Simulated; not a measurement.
Basis-set extrapolation for C3H9NSi (`C=CCN[SiH3]`) (PBE0-D4/def2-TZVP geometry, frozen core, the Gaussian-basis code of the program). Multiplicity 1, RHF reference.

|  | def2-TZVPP | def2-QZVPP |
| --- | --- | --- |
| HF | -462.294117 | -462.311640 |
| MP2 correlation | -0.836755 | -0.892575 |
| CCSD(T) correlation | -0.928020 | not run |

Energies in hartree. Use E(X) = E(∞) + A·exp(−7.88·√X) for Hartree–Fock and E(X) = E(∞) + B·X^(−2.97) for correlation, with X = 3 and 4, and add CCSD(T) minus MP2 of the smaller set to the MP2 limit.

What is the CCSD(T) energy at the basis-set limit?

HF limit: -462.311640 + (-0.017523) × 0.13774 = -462.31405. MP2 limit: -0.892575 + (-0.055820) × 0.74074 = -0.93392. Higher-order term: -0.928020 − (-0.836755) = -0.09126. Total: -463.33923 hartree, 307.4 kJ/mol below CCSD(T)/def2-TZVPP.

Wall times of runs on this molecule (14 atoms): PBE0-D4/def2-TZVPP single point, 4.2 s; CCSD(T)/def2-TZVPP single point, 5.4 min. They ran on 4 threads (processor not recorded). The program was a development build.
